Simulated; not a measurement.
The gradient vanishes at this geometry of SiH2(SiH3)2.

```xyz
11

Si    -0.7326     0.0000    -0.6648
Si    -1.0386     0.0000     1.6612
H     -2.4742     0.0000     2.0208
H     -0.3989    -1.2025     2.2417
H     -0.3989     1.2025     2.2417
Si     1.5714     0.0000    -1.1716
H      2.3636     0.0000     0.0796
H      1.9304    -1.2041    -1.9532
H      1.9304     1.2041    -1.9532
H     -1.3762     1.2004    -1.2511
H     -1.3762    -1.2004    -1.2511
```
Charge 0, spin multiplicity 1.

Q: Is this stationary point a minimum or a saddle point for frozen-core MP2/def2-TZVP, restricted as run? Give the evidence from the Hessian.

A: First-order saddle, 101i cm⁻¹. Modes (cm⁻¹): 101i, 94, 112, 323, 397, 444 (the lowest ones). The lowest imaginary mode moves mainly H8, H9, H7. Stepping along it and relaxing lowers the energy by 0.99 kcal/mol: the bonds are kept, in a shape that is tetrahedral (that point against this one: another conformation, H–Si–Si–Si torsions 59/60/179/180° against 0/59/120/180°), and the point group is then C2v (minimum).
